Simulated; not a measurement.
Values are calculated unless marked as measured or tabulated.
All-electron atom: U+ in [Rn] 5f3 7s2. Code: a radial shooting solver on a logarithmic mesh with Libxc functionals. Model: Dirac Kohn-Sham, LDA (Slater exchange, Perdew-Wang correlation), spin-unpolarised, spherical densities, point nucleus; open shells fill j = l - 1/2 first.

Normalised radial functions P(r) = r R(r) (large component), r in bohr:

```
   r/bohr * 7s1/2 (the largest magnitude, 0.574, reaches the edge; | marks zero)
 0.001934                             | *
 0.002663                             | *
 0.003638                             | *
  0.00501                             | *
 0.006845                             | *
 0.009426                             | *
  0.01298                             |*
  0.01773                            *|
  0.02442                           * |
  0.03336                          *  |
  0.04595                          *  |
  0.06277                             *
  0.08644                             |   *
   0.1181                             |    *
   0.1626                             *
    0.224                       *     |
    0.306                         *   |
   0.4214                             |    *
   0.5756                             |        *
   0.7927                           * |
    1.083               *             |
    1.491                    *        |
    2.038                             |          *
    2.806                             |                          *
    3.864                             |                          *
    5.279                             |               *
     7.27                             |    *
    9.932                             |*
```

7s1/2: eigenvalue -10.119 eV, 6 radial nodes at r = 0.0154, 0.0633, 0.163, 0.357, 0.758, 1.74 bohr, <r> = 3.67 bohr, 90 % of the charge inside 5.26 bohr.

Run time: the run behind this took 0.29 s on one thread (processor not recorded).
